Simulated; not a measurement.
Two structures of CH₆GeO₂, closed shell, reached by relaxing down either side of one saddle point (PBE0-D4/def2-TZVP). Energies are electronic, without zero-point energy. Program: an electronic-structure code. Basis: def2-TZVPP and def2-QZVPP. Cores are frozen in the correlated methods. Filled d shells of the heavier atoms are correlated. The def2 sets are not built for correlating such inner shells, so the correlated values are less sure here. Extrapolation: Hartree–Fock as exp(−7.88 √X), correlation as X^−2.97. First:

Ge1  (-0.827, 0.914, -0.062)
O2  (-0.034, -0.289, 0.969)
C3  (0.553, -1.420, 0.366)
O4  (0.365, 1.654, -1.152)
H5  (1.021, 2.176, -0.685)
H6  (-1.402, 1.934, 0.927)
H7  (-1.825, 0.240, -1.012)
H8  (-0.177, -2.004, -0.211)
H9  (0.947, -2.059, 1.160)
H10  (1.378, -1.148, -0.301)
(Å)

Second:

```
10
angstrom
Ge -1.0945 1.2496 -0.2143
O 0.5950 0.1635 0.4602
C 0.7392 -1.2387 0.2182
O -0.1097 2.0205 -1.3013
H 1.0791 0.6836 -0.2178
H -1.5435 1.8680 1.1267
H -1.9802 0.0339 -0.5880
H 0.4109 -1.4984 -0.7909
H 0.1218 -1.7561 0.9495
H 1.7818 -1.5260 0.3580
```

**Question.** Which bonds change from the first to the second?

**Answer.** CH₆GeO₂ ([CH3][O][GeH2][OH]) → GeH₂O ([O][GeH2]) + CH₄O ([CH3][OH]) (still joined by a long Ge–O bond); bonds formed: O2–H5; bonds broken: O4–H5; bonds weakened to dative contacts: Ge1–O2.

**Question.** Give the saddle point's structure and its height above each. (To be estimated.)

**Answer.** By the calculation: 192.3 kJ/mol above the first and 9.4 kJ/mol above the second (CCSD(T) at an estimated basis limit (MP2 extrapolated from triple and quadruple zeta, plus CCSD(T) − MP2 in triple zeta)).
Ge1  (-1.060, 1.182, -0.150)
O2  (0.551, 0.161, 0.474)
C3  (0.744, -1.226, 0.216)
O4  (0.119, 1.825, -1.173)
H5  (0.859, 0.807, -0.336)
H6  (-1.570, 1.924, 1.099)
H7  (-2.034, 0.076, -0.611)
H8  (0.390, -1.495, -0.783)
H9  (0.196, -1.798, 0.964)
H10  (1.807, -1.456, 0.300)
(Å)

No T1 diagnostic of these runs exceeds 0.017.

Labels in which every atom is bracketed show which atoms are joined, not bond orders.

For scale, one of the runs: CCSD(T)/def2-TZVPP, 225 basis functions, launched by `dft run in.yaml --threads 4 --pin off --events-out ev --progress --plain --max-ram 9574MiB`. Time: 3 min of wall clock on 4 CPU threads of an Intel Xeon; the host was shared. Peak host memory: 3.9 GiB.
